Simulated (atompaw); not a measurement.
# Building the PAW (atompaw) potential for Sn (PBEsol, scalar-relativistic).

```
Element                 : tin (Sn)
Generator               : atompaw 4.2.0.5
Type                    : PAW
Functional              : PBEsol
Relativity              : scalar-relativistic
Frozen core             : [Ar] 3d10 4s2
Valence charge          : 20
Reference configuration : 4p6 4d10 5s2 5p2
Partial waves           : 5s (bound): rc 1.85 bohr; 5s channel at 0.25 Ry: rc 1.85 bohr; 4p (bound): rc 1.15 bohr; 5p (bound): rc 1.85 bohr; 4d (bound): rc 1.85 bohr; 4d channel at -0.9 Ry: rc 1.80 bohr
Local potential         : troulliermartins scheme with l = 3 at 0.5 Ry, radius 1.20 bohr
Core correction         : smooth core density matched at 0.98 bohr
Augmentation charge     : besselshape compensation charge, radius 1.75 bohr; PAW radius 1.85 bohr; waves and projectors: custom polynom vanderbiltortho
```

All-electron outer shells of the reference configuration (PBEsol, scalar-relativistic, ld1.x):

```tsv
shell	level (eV)	outermost node (bohr)	outermost maximum (bohr)
3d	-473.39	–	0.25
4s	-133.74	0.40	0.74
4p	-89.56	0.41	0.79
4d	-25.79	0.39	0.88
5s	-10.59	0.98	2.01
5p	-3.71	1.09	2.55
```

Question: Estimate the cutoffs (Ry, on a coarse ladder) from which the occupation-weighted sum of valence levels, in a spherical-Bessel basis at the reference potential, stays within 10 and 1 mRy of its value at 400 Ry.

Answer: 60 Ry and 100 Ry.

Question: What does a ghost test show?

Answer: Ghost state, extra bound levels that the all-electron valence spectrum of the same l lacks: s at -184.8 eV. A true bound ghost makes a file unfit for plane-wave use.

Question: Is the overlap operator S = 1 + Σ q|β⟩⟨β| positive definite (Bessel basis up to 400 Ry)?

Answer: Yes: its lowest eigenvalue is 0.27 (s channel).

Question: Which valence shell sets the plane-wave cutoff?

Answer: 4p: its level needs 80 Ry to come within 1 mRy, against 45 Ry for 4d.

Cost: the atompaw run behind this took 5.6 s (wall time) on one thread (processor not recorded).
